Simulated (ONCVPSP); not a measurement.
# What the settings do to the ONCV potential of Pu

Base potential:

- Element: Pu (Z = 94)
- Generator: ONCVPSP 4.0.1
- Type: optimised norm-conserving Vanderbilt (ONCV)
- Functional: PBE
- Relativity: scalar-relativistic
- Frozen core: [Xe] 4f14 5d10
- Valence charge: 16
- Reference configuration: 5f5.5 6s2 6p6 6d0.5 7s2
- Partial waves: 6s+7s: rc 2.60 bohr, ncon 4, nbas 9, qcut 3.6 1/bohr, 2 projectors; 6p: rc 1.90 bohr, ncon 4, nbas 7, qcut 5 1/bohr, 2 projectors, debl 0.6 Ha; 6d: rc 3.55 bohr, ncon 4, nbas 9, qcut 5.1 1/bohr, 3 projectors, debl 0.3 Ha; 5f: rc 1.75 bohr, ncon 3, nbas 8, qcut 9.7 1/bohr, 1 projector
- Local potential: polynomial inside 1.50 bohr (lpopt 5, dvloc0 0 Ha)
- Core correction: Teter function, fcfact 2, rcfact 1.4

In the p channel the program set the typed energies aside and used -0.865, 0.250 Ha.

All-electron outer shells of the reference configuration (PBE, scalar-relativistic, ld1.x):

| shell | level (eV) | outermost node (bohr) | outermost maximum (bohr) |
| --- | --- | --- | --- |
| 5d | -108.03 | 0.41 | 0.76 |
| 6s | -50.50 | 0.75 | 1.29 |
| 6p | -23.54 | 0.85 | 1.56 |
| 7s | -4.13 | 1.68 | 3.43 |
| 5f | -3.53 | 0.42 | 0.98 |
| 6d | -1.76 | 1.03 | 2.38 |

Cutoffs, loose and tight: the cutoffs (Ha) at which the residual kinetic energy of the hardest occupied pseudo-wave falls to 1 and 0.1 mHa per electron. They do not see the model core or the augmentation charge, which bear on the density cutoff. Test errors are all-electron minus pseudo excitation energies from the reference, over the configurations 5f6 6s2 6p6 6d0 7s2; 5f6 6s2 6p6 6d0 7s1; 5f6 6s2 6p6 6d0 7s0; 5f6 6s2 6p6 6d0 7s0 7p2. A dash means not determined; rows that change the core or the reference have their own tests. The largest error is taken over the tests solved by every variant that gives reliable tests at all: 5f6 6s2 6p6 6d0 7s0; 5f6 6s2 6p6 6d0 7s0 7p2; 5f6 6s2 6p6 6d0 7s1.

A true bound ghost makes a file unfit for plane-wave use even where its test errors are small: the radial tests pick states by their node count and pass the ghost by.

| change | outcome | cutoff, loose | cutoff, tight | bound ghosts | GHOST(+) flags above zero | largest test error (meV) |
| --- | --- | --- | --- | --- | --- | --- |
| base | generated, projector energies reset by the program | 37 Ha | 41 Ha | s | p | -18 |
| local potential polynomial inside 1.50 bohr (lpopt 5, dvloc0 2 Ha) | generated, projector energies reset by the program | 37 Ha | 41 Ha | none | s, p | -17 |
| local potential polynomial inside 1.65 bohr (lpopt 5, dvloc0 2 Ha) | generated, projector energies reset by the program | 37 Ha | 41 Ha | none | none | -18 |
| f: rc 2.58 | generated, projector energies reset by the program | 27 Ha | 37 Ha | s | p | +15 |
| d: nproj 1 | generated, projector energies reset by the program | 37 Ha | 41 Ha | s | p | -18 |
| core correction Teter function, fcfact 4.5, rcfact 1.4 | generated, projector energies reset by the program | 37 Ha | 41 Ha | s | p | -20 |
| functional LDA (Perdew-Zunger) | generated, projector energies reset by the program | 37 Ha | 41 Ha | s | p | -17 |
| reference 5f6 6s2 6p6 7s2; wave 6d: rc 3.55 bohr, ncon 4, nbas 9, qcut 5.1 1/bohr, 3 projectors, debl 0.3 Ha becomes d scattering state at 0.43 Ha: rc 3.55 bohr, ncon 4, nbas 9, qcut 5.1 1/bohr, 3 projectors, debl 0.3 Ha | generated, projector energies reset by the program | 36 Ha | 41 Ha | s | p | -11 over the solved tests; 1 of 4 tests not solved or not reliable |
| d: nbas 8 | generated, projector energies reset by the program | 37 Ha | 41 Ha | s | p | -18 |

(1) What comes out with this change to the base: s: qcut 2.9; p: qcut 4; d: qcut 4.1; f: qcut 7.8?

Results:

(1) outcome: generated, projector energies reset by the program; cutoff, loose: 33 Ha; cutoff, tight: 84 Ha; bound ghosts: s; GHOST(+) flags above zero: p; largest test error (meV): -8.7.

Timing: 10 timed runs behind this took 7.4 to 9.8 s of wall time each (median 8.4 s), on one thread (processor not recorded).
